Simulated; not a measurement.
Isolated molecules relaxed with PBE0-D4/def2-TZVP; ΔE leaves out vibrations. CBS: MP2 limit from def2 TZ/QZ plus the TZ coupled-cluster correction, frozen cores. Double bonds are as drawn, so ΔE can hold a change between cis and trans. DFT in def2-TZVPP. B3LYP here is the variant with VWN-RPA as its local correlation; programs differ in this. Each species was taken in one conformer, which may not be the lowest.

`O[SiH](O)/C=C/[SiH3]` → `O[SiH2]/C=C\[SiH2]O`  (isomerisation)

| level | ΔE (kJ/mol) | difference from CCSD(T)/CBS |
| --- | --- | --- |
| PBE-D4 | 13.0 | -4.7 |
| r2SCAN-D4 | 15.5 | -2.2 |
| PBE0-D4 | 15.3 | -2.4 |
| B3LYP-D4 | 12.8 | -4.9 |
| ωB97M-V | 16.7 | -1.0 |
| B2PLYP | 18.2 | 0.5 |
| PBE | 16.9 | -0.8 |
| r2SCAN | 16.4 | -1.3 |
| PBE0 | 18.8 | 1.1 |
| B3LYP | 19.2 | 1.5 |
| HF/def2-TZVPP | 26.9 | 9.2 |
| MP2/def2-TZVPP | 16.9 | -0.8 |
| SCS-MP2/def2-TZVPP | 18.0 | 0.3 |
| CCSD/def2-TZVPP | 19.4 | 1.7 |
| CCSD(T)/def2-TZVPP | 17.4 | -0.3 |
| SCS-MP2/def2-QZVPP | 18.4 | 0.7 |
| CCSD(T)/CBS | 17.7 | 0 |

Largest T1 diagnostic among the species: 0.012.

The D4 term adds −6.4 kJ/mol with B3LYP and −3.5 kJ/mol with PBE0; it sums over pairs of atoms, weighted by their polarisabilities, and B3LYP, whose exchange is more repulsive, gets the larger term. In def2-TZVPP, CCSD(T) changes the Hartree–Fock value by −9.5 kJ/mol (the triples alone add −1.9 kJ/mol) and MP2 changes it by −9.9 kJ/mol.

CCSD(T)/CBS has its own doubt, a few kJ/mol and more with outer-core shells, so smaller differences from it don't rank the levels.

Wall-clock times of runs on species here (14 atoms): CCSD(T)/def2-TZVPP single point (2 runs), 16 to 21 s each; wB97M-V/def2-TZVPP single point (2 runs), 17 to 24 s each; PBE-D4/def2-TZVPP single point (2 runs), 17 to 63 s each; PBE0-D4/def2-TZVP relaxation (2 runs), 77 s to 3 min each. They ran on one NVIDIA H100 GPU, with 2 threads of AMD EPYC 7R13. The hosts and some GPUs were shared with other jobs. The program was a development build.
